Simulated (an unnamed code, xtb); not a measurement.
One start relaxed at several levels (xtb for GFN2-xTB, else the unnamed code in def2-TZVP; the unnamed code runs restricted): [C4H5Si]+ (intended: bonds 3 C–C, 4 C–H, 2 C–Si, 1 H–Si), every atom displaced at random, sigma 0.10 A.

```xyz
10

C      0.9039    -0.5560    -0.1078
C      0.8313     0.4961    -1.1369
Si    -0.9288     1.0826    -0.4972
C     -1.1186    -0.1251     0.7894
C     -0.0252    -0.7849     0.9979
H      2.0127    -1.0606    -0.1285
H      1.5577     0.7726    -1.9521
H     -1.9681     1.9523    -1.2833
H     -1.7493    -0.2287     1.6461
H      0.4846    -1.5486     1.6723
```
Charge +1, spin multiplicity 1.

Bonds are judged by distance (1.2 times the sum of covalent radii, 1.32 for bridging hydrogen, 1.5 where pieces are held stiffly; atoms across a flat four-ring of two O, N, S or halogen bridges, and doubly bridged s-block atoms, are not joined).

```csv
level,first stationary point,lowering from it (kcal/mol),final structure,point group,C–C bonds (Å),C–Si bonds (Å),C–H bonds (Å),lowest mode (cm⁻¹),"rough cost (core-s, shared machine)"
GFN2-xTB,minimum,0.0,same bonds,C2v,1.346 to 1.475,1.885 to 1.886,1.077 to 1.079,240,-
PBE,minimum,0.0,same bonds,C2v,1.353 to 1.521,1.826,1.087 to 1.094,184,200
PBE0,minimum,0.0,same bonds,C2v,1.342 to 1.514,1.812,1.080 to 1.086,197,400
```
